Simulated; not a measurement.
Ac IV, 86 electrons, occupied as [Rn] (the NIST ground configuration).

Calculated with a radial shooting solver on a logarithmic mesh with Libxc functionals: scalar-relativistic Kohn-Sham, PBE, spin-polarised, spherical densities, finite nucleus; Fermi nuclear charge, rms radius 5.6697 fm.

Energy parts (eV):
part                       energy
total                  -699066.04
kinetic                 810606.27
electron-nucleus      -1757847.38
Hartree                 260258.31
exchange-correlation    -12083.23

Orbitals (lengths in bohr, moments of r in powers of bohr):
orbital	occ.	eigenvalue (eV)	<r^2>	<r>
1s	2	-107011.7	0.0002873	0.01433
2s	2	-19775.73	0.004311	0.06021
2p	6	-16620.79	0.003791	0.05562
3s	2	-4948.346	0.02761	0.1553
3p	6	-4064.249	0.02926	0.1588
3d	10	-3255.297	0.02431	0.1442
4s	2	-1246.051	0.1287	0.3378
4p	6	-956.7101	0.1492	0.3625
4d	10	-651.3592	0.1639	0.3773
4f	14	-322.8583	0.1687	0.3787
5s	2	-284.4346	0.5701	0.7143
5p	6	-197.1058	0.7262	0.8044
5d	10	-102.0429	1.048	0.9599
5f	0	-20.9507	3.494	1.694
6s	2	-62.1144	2.814	1.589
6p	6	-41.2483	4.130	1.922
6d	0	-20.9260	8.381	2.727
7s	0	-20.3822	13.37	3.475

The highest occupied level is 6p at -41.248 eV. For comparison, the ionisation energy in NIST's Atomic Spectra Database is 45 eV (semi-empirical). In exact Kohn-Sham theory the highest level is minus the ionisation energy, but local and semilocal functionals leave it too shallow, through self-interaction and a potential that decays too fast; potentials with the right tail come closer. Summed over all electrons, <r^2> = 52.04 bohr^2, which gives a Langevin (diamagnetic) susceptibility term of -41.2 x 10^-6 cm^3/mol. The electron density at the nucleus is 5.31e+06 e/bohr^3 (large components only).

Beside tabulated values, note that scalar-relativistic runs lack spin-orbit coupling.

Timing: the run behind this took 0.43 s (wall time) on one thread (processor not recorded).
